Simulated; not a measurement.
Program: an electronic-structure code.

Input:

```yaml
crystal:
  periodic: [false, false, false]
  atoms:
    - { symbol: C, position_ang: [-0.068047, 1.869932, -0.162923] }
    - { symbol: C, position_ang: [-0.562412, 0.425728, -0.128272] }
    - { symbol: As, position_ang: [0.864461, -0.888222, -0.596286] }
    - { symbol: "N", position_ang: [-0.054999, -2.4029, 0.033085] }
    - { symbol: H, position_ang: [-0.891091, 2.585637, 0.042933] }
    - { symbol: H, position_ang: [0.722287, 2.051673, 0.595101] }
    - { symbol: H, position_ang: [0.357572, 2.136421, -1.153292] }
    - { symbol: H, position_ang: [-0.969496, 0.153122, 0.86714] }
    - { symbol: H, position_ang: [-1.373585, 0.252415, -0.865286] }
    - { symbol: H, position_ang: [1.727482, -0.522474, 0.65165] }
    - { symbol: H, position_ang: [0.408395, -3.253821, -0.308626] }
    - { symbol: H, position_ang: [-0.083666, -2.46271, 1.058678] }
basis:
  gaussian: { orbitals: def2-SVP }
hamiltonian:
  xc: pbe
  dispersion: d4
neb:
  order_check: false
  images: 9
  f_tol: 0.05
  max_iterations: 8
  optimiser: fire
  climbing: true
  final_atoms:
    - { symbol: C, position_ang: [0.02812896, 1.68034145, -0.3384442] }
    - { symbol: C, position_ang: [-0.69735667, 0.40142415, 0.06966095] }
    - { symbol: As, position_ang: [0.44407692, -1.17586094, 0.12692472] }
    - { symbol: "N", position_ang: [-0.51144527, -2.47530314, 0.72988473] }
    - { symbol: H, position_ang: [-0.67384021, 2.53906059, -0.36105103] }
    - { symbol: H, position_ang: [0.84159743, 1.93778898, 0.37095683] }
    - { symbol: H, position_ang: [0.47901536, 1.59700023, -1.34914316] }
    - { symbol: H, position_ang: [-1.14435623, 0.46793201, 1.08240964] }
    - { symbol: H, position_ang: [-1.52088888, 0.13924702, -0.62530934] }
    - { symbol: H, position_ang: [1.70315654, -0.64293198, 0.87999355] }
    - { symbol: H, position_ang: [1.06543241, -1.18769545, -1.30496093] }
  initial_path: idpp
```

Run as:

```bash
$ dft run input.yaml --threads 2 --pin off --max-ram 3072MiB --backend cpu --events-out ev --progress --plain --runs-dir out
```

Task: What does the program answer?

Result: The program refused the input.

```
Error: invalid value for `neb.final_atoms`: lists 11 atoms but crystal.atoms has 12 — the final endpoint must contain the same atoms in the same order
```

Timing: the PBE-D4/def2-SVP path search behind this (12 atoms in its input) lasted 0.03 s of wall time on 2 threads of Arm Neoverse V1. The host was shared with other jobs. The program was a development build.
